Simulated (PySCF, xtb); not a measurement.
C4H7FO, SMILES OC[C@H]1C[C@@H]1F. One conformer was computed; it need not be the lowest.

Harmonic wavenumbers (cm⁻¹) from GFN2-xTB in xtb at its own minimum, in rising order: 59, 173, 262, 345, 363, 415, 507, 829, 871, 890, 960, 999, 1051, 1054, 1067, 1086, 1102, 1152, 1189, 1228, 1277, 1304, 1347, 1392, 1462, 1472, 2865, 2984, 3041, 3051, 3102, 3121, 3546.

Question: What does PBE-D3(BJ)/def2-SVP in PySCF give at its own minimum? (The exact figures need the calculation; the answer reports its results.)

Answer: 71, 166, 256, 332, 349, 410, 510, 777, 838, 863, 934, 963, 993, 1039, 1055, 1061, 1100, 1156, 1193, 1204, 1284, 1325, 1354, 1378, 1426, 1446, 2901, 3002, 3065, 3070, 3072, 3167, 3702. Paired by order, the mean absolute difference is 25 cm⁻¹ and the zero-point energies are 65.1 and 65.0 kcal/mol.
